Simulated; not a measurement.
Reactions of C₂H₁₀Si₃, SMILES `C=C[SiH]([SiH3])[SiH3]`.

Computed with an electronic-structure code on PBE0-D4/def2-TZVP structures; ΔE is electronic, products minus reactants. CCSD(T)/CBS adds triple-zeta CCSD(T) − MP2 to the extrapolated MP2 energy (def2 sets, frozen cores). DFT in def2-TZVPP. For Ge, Mg, Se outer-core shells are correlated without core-valence functions, which leaves a few kJ/mol of doubt a bond. Scalar relativity is left out up to krypton. One conformer a species, not always the lowest.

```tsv
reaction	MP2/CBS(def2) (eV)	PBE-D4 (eV)	CCSD(T)/CBS(def2) (eV)
`C=C[SiH]([SiH3])[SiH3]` + `C[O][Mg][OH]` → `C[O][Mg][O][SiH3]` + `C=C[SiH2][SiH3]`	-1.25	-0.91	-1.22
`C=C[SiH]([SiH3])[SiH3]` + `C[O][Zn][OH]` → `C[O][Zn][O][SiH3]` + `C=C[SiH2][SiH3]`	-1.07	-0.71	-1.03
`C=C[SiH]([SiH3])[SiH3]` + `OB(O)Cl` → `C=COB(O)Cl` + `[SiH3][SiH2][SiH3]`	0.77	0.61	0.69
`C=C[SiH]([SiH3])[SiH3]` + `FC1N[SiH2]1` → `FC1([SiH3])N[SiH2]1` + `C=C[SiH2][SiH3]`	0.12	0.26	0.16
`C=C[SiH]([SiH3])[SiH3]` + H₂Se → `[SiH3][SeH]` + `C=C[SiH2][SiH3]`	-0.62	-0.41	-0.55
`C=C[SiH]([SiH3])[SiH3]` + `O=Cc1ccco1` → `O=C[SiH]([SiH3])[SiH3]` + `C=Cc1ccco1`	0.31	0.27	0.27
`C=C[SiH]([SiH3])[SiH3]` + `N[CH2][GeH2][OH]` → `C=C[Si](O)([SiH3])[SiH3]` + `N[CH2][GeH3]`	-0.52	-0.52	-0.52
`C=C[SiH]([SiH3])[SiH3]` + `NCF` → `FCN[SiH3]` + `C=C[SiH2][SiH3]`	-0.38	-0.12	-0.33
`C=C[SiH]([SiH3])[SiH3]` + `OB(Cl)CF` → `FCB(Cl)O[SiH3]` + `C=C[SiH2][SiH3]`	-1.01	-0.66	-0.95
`C=C[SiH]([SiH3])[SiH3]` + `B[Se]CF` → `FC[SiH]([SiH3])[SiH3]` + `B[Se]C=C`	0.12	0.10	0.12
```

Largest T1 diagnostic: 0.017, for `C[O][Zn][OH]`.

Wall-clock times of runs on species here (3 to 16 atoms): PBE-D4/def2-TZVPP single point (26 runs), 0.8 to 8.5 s each on 2 to 4 threads, plus one NVIDIA H100 GPU for 5 of the runs; PBE0-D4/def2-TZVP vibrational analysis (20 runs), 4.5 s to 4.2 min each on 2 to 4 threads, plus one NVIDIA H100 GPU for 3 of the runs. They ran on various AMD EPYC, Arm Neoverse and Intel Xeon processors (where recorded). Some hosts and some GPUs were shared with other jobs. The program was a development build.
